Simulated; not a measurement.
Ionisation ladder of chromium, from Cr I to Cr XXII. Each ion is in the ground configuration listed by NIST, and IE = E(next ion) - E(this ion). Calculated with a radial shooting solver on a logarithmic mesh with Libxc functionals: Dirac Kohn-Sham, relativistic LDA (MacDonald-Vosko exchange, VWN5 correlation), spin-unpolarised, spherical densities, finite nucleus; open shells fill j = l - 1/2 first; Fermi nuclear charge, rms radius 3.6452 fm.

| species | configuration | IE, Delta-SCF (eV) | -e(HOMO) (eV) | HOMO | IE, NIST (eV) | kind | error (eV) |
|---|---|---|---|---|---|---|---|
| Cr I | [Ar] 3d5 4s1 | 7.114 | 3.080 | 3d5/2 | 6.767 | exp. | +0.347 |
| Cr II | [Ar] 3d5 | 16.287 | 10.107 | 3d5/2 | 16.486 | exp. | -0.199 |
| Cr III | [Ar] 3d4 | 31.079 | 23.181 | 3d3/2 | 30.96 | exp. | +0.120 |
| Cr IV | [Ar] 3d3 | 48.709 | 39.458 | 3d3/2 | 49.16 | semi-emp. | -0.451 |
| Cr V | [Ar] 3d2 | 68.760 | 58.360 | 3d3/2 | 69.46 | semi-emp. | -0.700 |
| Cr VI | [Ar] 3d1 | 90.939 | 79.513 | 3d3/2 | 90.635 | exp. | +0.304 |
| Cr VII | [Ar] | 160.50 | 148.10 | 3p3/2 | 160.3 | semi-emp. | +0.2 |
| Cr VIII | [Ne] 3s2 3p5 | 185.92 | 173.05 | 3p3/2 | 184.8 | semi-emp. | +1.2 |
| Cr IX | [Ne] 3s2 3p4 | 212.24 | 198.93 | 3p3/2 | 209.5 | semi-emp. | +2.7 |
| Cr X | [Ne] 3s2 3p3 | 239.41 | 225.69 | 3p3/2 | 244.5 | semi-emp. | -5.1 |
| Cr XI | [Ne] 3s2 3p2 | 269.00 | 254.83 | 3p1/2 | 270.8 | semi-emp. | -1.8 |
| Cr XII | [Ne] 3s2 3p1 | 297.76 | 283.29 | 3p1/2 | 297 | semi-emp. | +1.1 |
| Cr XIII | [Ne] 3s2 | 355.61 | 341.22 | 3s1/2 | 354.7 | semi-emp. | +0.9 |
| Cr XIV | [Ne] 3s1 | 383.54 | 369.92 | 3s1/2 | 384.16 | semi-emp. | -0.6 |
| Cr XV | [Ne] | 1011.7 | 967.95 | 2p3/2 | 1011.6 | semi-emp. | +0.1 |
| Cr XVI | [He] 2s2 2p5 | 1100.8 | 1055.8 | 2p3/2 | 1097 | semi-emp. | +3.6 |
| Cr XVII | [He] 2s2 2p4 | 1192.5 | 1146.2 | 2p3/2 | 1188 | semi-emp. | +4.5 |
| Cr XVIII | [He] 2s2 2p3 | 1286.5 | 1239.1 | 2p3/2 | 1295 | semi-emp. | -8.3 |
| Cr XIX | [He] 2s2 2p2 | 1393.7 | 1344.9 | 2p1/2 | 1395 | semi-emp. | -0.8 |
| Cr XX | [He] 2s2 2p1 | 1492.3 | 1442.8 | 2p1/2 | 1495 | semi-emp. | -2.8 |
| Cr XXI | [He] 2s2 | 1632.9 | 1591.3 | 2s1/2 | 1634.1 | semi-emp. | -1.2 |
| Cr XXII | [He] 2s1 | 1712.1 | 1674.1 | 2s1/2 | 1721.2 | theory | -9.1 |

Reference values: NIST Atomic Spectra Database (exp. = measured, semi-emp. = semi-empirical, theory = theoretical value adopted there). Errors are taken from the NIST values before rounding. The ionisation energy per charge of the ion left behind rises most, in proportion, at Cr XV ([Ne]), from 27.396 to 67.443 eV. Against the entries that are not theoretical the mean signed error is +0.1 % and the largest +5.1 %. Spin polarisation and multiplet splitting are left out, so open shells lie too high by an amount that depends on their filling.

Beside tabulated values, note that spin-unpolarised runs miss the spin-polarisation part of the exchange energy of open shells.

Cost: 23 timed runs behind this took 0.01 to 0.08 s of wall time each (median 0.05 s), on one thread (processor not recorded).
